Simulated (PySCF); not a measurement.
Choosing a molecule for a target property.

All species are isolated and taken at one optimised geometry, non-relativistic unless stated; the electronic structure was computed with PySCF and density fitting.

Dipoles, sizes and rotational constants follow the conformer. The torsions of the flexible species, by atom-mapped SMILES:
- `[F:1][CH2:2][c:3]1[cH:4][c+:5]1[F:6]`: F1–C2–C3–C4 1°
- `[BH2:1][Si@@H:2]([NH2:3])[SiH3:4]`: H–N3–Si2–B1 172°, H–N3–Si2–B1 -48°
- `[CH:1]#[C:2][SiH2:3][N:4]([SiH3:5])[SiH2:6][O:7][CH3:8]`: C2–Si3–N4–Si5 122°, Si3–N4–Si6–O7 -20°, N4–Si6–O7–C8 133°
- `[O:1]=[C:2]([OH:3])[C:4]([F:5])([F:6])[C:7]([F:8])([F:9])[F:10]`: O1–C2–C4–F5 4°, C2–C4–C7–F8 168°, H–O3–C2–O1 0°
- `[CH:1]#[C:2][Si@@H:3]([O:4][SiH3:5])[SiH2:6][NH:7][CH3:8]`: C2–Si3–O4–Si5 -27°, C2–Si3–Si6–N7 61°, Si3–Si6–N7–C8 -62°
- `[CH3:1][C:2](=[O:3])[N:4]([SiH3:5])[GeH3:6]`: C1–C2–N4–Si5 0°

Question: Wanted: HOMO–LUMO gap above 9.7 eV (CAM-B3LYP/def2-SVPD) and smallest rotational constant above 1.4 GHz (PBE0-D3(BJ)/def2-SVP), at PBE0-D3(BJ)/def2-SVP geometries. Which candidate meets both?
A. `O=C(O)C(F)(F)C(F)(F)F`
B. `B[Si@@H](N)[SiH3]`
C. `FCc1c[c+]1F`
D. `C#C[Si@@H](O[SiH3])[SiH2]NC`
E. `C#C[SiH2]N([SiH3])[SiH2]OC`
F. `[GeH3][N](C(C)=O)[SiH3]`

Answer: C. Computed values:
| species | HOMO–LUMO gap | smallest rotational constant |
| --- | --- | --- |
| B[Si@@H](N)[SiH3] | 7.35 eV | 2.109 GHz |
| C#C[Si@@H](O[SiH3])[SiH2]NC | 8.13 eV | 0.496 GHz |
| C#C[SiH2]N([SiH3])[SiH2]OC | 9.55 eV | 0.660 GHz |
| [GeH3][N](C(C)=O)[SiH3] | 9.90 eV | 0.926 GHz |
| FCc1c[c+]1F | 10.45 eV | 1.649 GHz |
| O=C(O)C(F)(F)C(F)(F)F | 10.65 eV | 1.110 GHz |

Question: Wanted: static isotropic polarisability between 88 au and 100 au (CAM-B3LYP/def2-SVPD) and vertical ionisation energy below 15 eV (ΔSCF CAM-B3LYP/def2-SVPD), at PBE0-D3(BJ)/def2-SVP geometries. Which candidate meets both?
A. `C#C[Si@@H](O[SiH3])[SiH2]NC`
B. `[N]([GeH3])([SiH3])C(C)=O`
C. `c1c(CF)[c+]1F`
D. `O=C(O)C(F)(F)C(F)(F)F`
E. `B[Si@@H](N)[SiH3]`

Answer: B. Computed values:
```csv
species,static isotropic polarisability,vertical ionisation energy
c1c(CF)[c+]1F,39.3 au,18.26 eV
O=C(O)C(F)(F)C(F)(F)F,47.8 au,12.01 eV
B[Si@@H](N)[SiH3],84.6 au,9.38 eV
[N]([GeH3])([SiH3])C(C)=O,91.4 au,9.76 eV
C#C[Si@@H](O[SiH3])[SiH2]NC,125.8 au,8.63 eV
```

Question: Wanted: lowest triplet excitation (Tamm–Dancoff) below 4.8 eV (TDA CAM-B3LYP/def2-SVPD) and electronic spatial extent ⟨r²⟩ about the centre of nuclear charge above 1000 bohr² (CAM-B3LYP/def2-SVPD), at PBE0-D3(BJ)/def2-SVP geometries. Which candidate meets both?
A. `C#C[Si@@H](O[SiH3])[SiH2]NC`
B. `[SiH2](N([SiH2]OC)[SiH3])C#C`
C. `O=C(O)C(F)(F)C(F)(F)F`
D. `B[Si@@H](N)[SiH3]`
E. `FCC1=C[C+]1F`

Answer: A. Computed values:
```
                     species  lowest triplet excitation (Tamm–Dancoff)  electronic spatial extent ⟨r²⟩ about the centre of nuclear charge
           B[Si@@H](N)[SiH3]                                   3.23 eV                                                          646 bohr²
 C#C[Si@@H](O[SiH3])[SiH2]NC                                   4.66 eV                                                         2292 bohr²
[SiH2](N([SiH2]OC)[SiH3])C#C                                   4.90 eV                                                         1843 bohr²
       O=C(O)C(F)(F)C(F)(F)F                                   5.11 eV                                                         1122 bohr²
                FCC1=C[C+]1F                                   6.14 eV                                                          613 bohr²
```

Question: Wanted: dipole moment between 1.6 D and 2.5 D (CAM-B3LYP/def2-SVPD) and HOMO energy below -9 eV (CAM-B3LYP/def2-SVPD), at PBE0-D3(BJ)/def2-SVP geometries. Which candidate meets both?
A. `B[Si@@H](N)[SiH3]`
B. `O=C(O)C(F)(F)C(F)(F)F`
C. `CC(=O)[N]([SiH3])[GeH3]`
D. `C#C[Si@@H](O[SiH3])[SiH2]NC`

Answer: B. Computed values:
| species | dipole moment | HOMO energy |
| --- | --- | --- |
| B[Si@@H](N)[SiH3] | 1.49 D | -8.62 eV |
| C#C[Si@@H](O[SiH3])[SiH2]NC | 1.75 D | -8.00 eV |
| O=C(O)C(F)(F)C(F)(F)F | 2.34 D | -10.94 eV |
| CC(=O)[N]([SiH3])[GeH3] | 2.61 D | -9.17 eV |

Wall-clock times with 9 to 19 atoms in the input: PBE0-D3(BJ)/def2-SVP geometry optimisation (6 runs), 26 s to 9.1 min each; TDDFT CAM-B3LYP/def2-SVPD (6 runs), 61 s to 15 min each. They ran on one thread of Arm Neoverse N1 or Intel Xeon Platinum 8488C (where recorded). The times give a sense of scale, and aren't a controlled comparison. Some hosts were shared with other jobs, which can slow a run.
